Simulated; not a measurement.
The numbers below are computed, except where a source is named.
Question: All-electron atom: the thorium ion Th73+ in [Ne] 3s2 3p5. Level of theory: Dirac Kohn-Sham, relativistic LDA (MacDonald-Vosko exchange, VWN5 correlation), spin-unpolarised, spherical densities, finite nucleus; open shells fill j = l - 1/2 first; Fermi nuclear charge, rms radius 5.7848 fm (a radial shooting solver on a logarithmic mesh with Libxc functionals).

Spin-orbit splittings of the eigenvalues, e(l+1/2) - e(l-1/2), with zeta = 2 splitting/(2l+1) and mean radii in bohr:

| shell | occ. | splitting (eV) | zeta (eV) | <r> j=l-1/2 | <r> j=l+1/2 |
|---|---|---|---|---|---|
| 2p | 6 | 3439 | 2292 | 0.04727 | 0.05689 |
| 3p | 5 | 920.8 | 613.9 | 0.1337 | 0.1483 |
| 3d | 0 | ? | ? | 0.1261 | 0.1306 |

Estimate the 3d splitting.

Answer: 204.0 eV (zeta = 81.62 eV).

The calculation behind this needed 0.06 s on one thread (processor not recorded).
